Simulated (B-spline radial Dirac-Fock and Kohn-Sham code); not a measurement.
## Binding energies of Es

System: neutral einsteinium in the configuration [Rn] 5f10 7s2 7p1 (an excited configuration); nuclear rms radius 5.8505 fm (A = 252).

These are calculated numbers from a B-spline atomic structure program; the model is relaxed Dirac-Fock hole states (ΔSCF) with Breit and QED corrections and a finite nucleus. The model has no electron correlation. Energies are counted from the vacuum level.

All terms are in eV, carry their sign (relaxation lowers the binding energy) and add up to the binding energy; ⟨r⟩ is the mean radius of the orbital in the initial state.

| subshell | −ε (Koopmans) | relaxation | Breit | self-energy | vacuum polarisation | binding energy | ⟨r⟩ (bohr) |
| --- | --- | --- | --- | --- | --- | --- | --- |
| K | 139476.7 | -114.84 | -622.26 | -463.35 | 129.65 | 138405.9 | 0.012 |
| L1 | 27014.2 | -69.85 | -80.37 | -79.87 | 21.85 | 26805.9 | 0.050 |
| L2 | 26094.3 | -76.29 | -133.27 | -10.16 | 3.37 | 25878.0 | 0.040 |
| L3 | 20539.8 | -68.56 | -66.61 | -7.45 | -0.62 | 20396.5 | 0.052 |
| M1 | 7074.1 | -41.34 | -16.42 | -18.77 | 5.18 | 7002.7 | 0.131 |
| M2 | 6653.5 | -43.17 | -27.57 | -2.90 | 0.89 | 6580.7 | 0.123 |
| M3 | 5337.4 | -38.88 | -12.86 | -2.04 | -0.20 | 5283.4 | 0.143 |
| M4 | 4687.0 | -42.91 | -11.83 | 1.11 | -0.22 | 4633.1 | 0.123 |
| M5 | 4433.9 | -41.57 | -7.85 | 0.49 | -0.21 | 4384.8 | 0.129 |
| N1 | 1931.8 | -21.35 | -3.94 | -5.13 | 1.43 | 1902.8 | 0.284 |
| N2 | 1736.4 | -21.62 | -6.74 | -0.69 | 0.23 | 1707.5 | 0.281 |
| N3 | 1376.6 | -19.35 | -2.67 | -0.47 | -0.07 | 1354.0 | 0.318 |
| N4 | 1068.8 | -19.81 | -2.10 | 0.35 | -0.07 | 1047.2 | 0.312 |
| N5 | 1004.2 | -19.17 | -1.11 | 0.19 | -0.07 | 984.1 | 0.323 |
| N6 | 598.6 | -20.42 | -0.17 | 0.33 | -0.06 | 578.2 | 0.307 |
| N7 | 580.9 | -20.04 | 0.27 | 0.26 | -0.06 | 561.4 | 0.312 |
| O1 | 465.0 | -10.22 | -0.92 | -1.33 | 0.37 | 452.9 | 0.582 |
| O2 | 382.8 | -9.90 | -1.55 | -0.13 | 0.05 | 371.2 | 0.601 |
| O3 | 291.2 | -8.53 | -0.50 | -0.08 | -0.03 | 282.1 | 0.678 |
| O4 | 168.4 | -7.64 | -0.28 | 0.11 | -0.02 | 160.6 | 0.746 |
| O5 | 154.4 | -7.23 | -0.07 | 0.08 | -0.02 | 147.1 | 0.773 |
| O6,7 | 19.74 | -4.69 | 0.13 | 0.07 | -0.01 | 15.23 | 1.101 |
| P1 | 76.91 | -3.11 | -0.16 | -0.26 | 0.07 | 73.45 | 1.283 |
| P2 | 49.59 | -2.86 | -0.24 | 0.00 | 0.00 | 46.49 | 1.413 |
| P3 | 33.51 | -2.17 | -0.05 | 0.01 | -0.01 | 31.30 | 1.669 |
| Q1 | 7.92 | -0.39 | -0.01 | -0.02 | 0.01 | 7.51 | 3.683 |
| Q2,3 | 3.81 | -0.10 | 0.00 | 0.01 | 0.00 | 3.70 | 5.681 |

For the deepest level, K (1s), the Breit terms make up -0.450 % of the binding energy, QED -0.241 % and orbital relaxation -0.083 %.

Spin-orbit splittings: 2p 5481.4 eV, 3p 1297.3 eV, 3d 248.3 eV, 4p 353.5 eV, 4d 63.13 eV, 4f 16.85 eV, 5p 89.13 eV, 5d 13.44 eV.
